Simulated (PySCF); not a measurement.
Geometry:
```csv
atom,x (Å),y (Å),z (Å)
F1,2.373,1.049,0.030
C2,1.183,0.429,0.022
C3,1.118,-0.953,0.139
N4,-0.033,-1.598,0.136
C5,-1.156,-0.916,0.018
C6,-1.164,0.467,-0.105
F7,-2.326,1.125,-0.224
C8,0.025,1.178,-0.104
H9,2.013,-1.549,0.238
H10,-2.076,-1.482,0.021
H11,0.047,2.252,-0.197
```

Calculated, not measured (PySCF): coordinates at the GFN2-xTB level, NMR shieldings at PBE0/pcSseg-1/GIAO. No relativistic terms, one computed conformer, equivalent nuclei averaged, in vacuum.

Referencing at the same level of theory: TMS for ¹³C (186.93 ppm), ¹H (31.72 ppm); ¹⁹F (170.95 ppm) vs CFCl3; ¹⁵N (267.73 ppm) vs NH3.

| atoms | nucleus | count | Hirshfeld charge | δ (ppm) |
| --- | --- | --- | --- | --- |
| C8 | ¹³C | 1 | -0.07 | 117.0 |
| N4 | ¹⁵N | 1 | -0.15 | 372.2 |
| C2/C6 | ¹³C | 2 | 0.09 | ? |
| H11 | ¹H | 1 | 0.07 | 7.39 |
| C3/C5 | ¹³C | 2 | -0.01 | ? |
| H9/H10 | ¹H | 2 | 0.06 | 8.72 |
| F1/F7 | ¹⁹F | 2 | -0.07 | -128.3 |

Task: Fill in the missing shifts.

Result: 
- C2/C6: 168.9 ppm, aromatic carbon bearing fluorine; σ withdrawal by the attached heteroatom moves it downfield of the ring CH carbons
- C3/C5: 139.9 ppm, aromatic CH next to a ring nitrogen

Shifts are as computed. Against solution values, carbons near 30 ppm lie about +3 ppm off and those near 130 ppm about +5 ppm. Of 1211 compounds with measured shifts, 218 miss one by over three times the rms of a fit or turn the order of signals round; such compounds aren't used in these exercises. Unscaled 19F shifts against computed CFCl3 carry errors that often reach 10 to 50 ppm. Experimental scales use liquid or dissolved standards, which lie at an offset from isolated NH3 (liquid NH3: subtract about 20 ppm). Unscaled 15N shifts of sp2 nitrogen come out 20 to 40 ppm too high even then.

Cost: the PBE0/pcSseg-1 NMR shielding run behind this (11 atoms in its input) took 23 s (wall time) on one thread (processor not recorded).
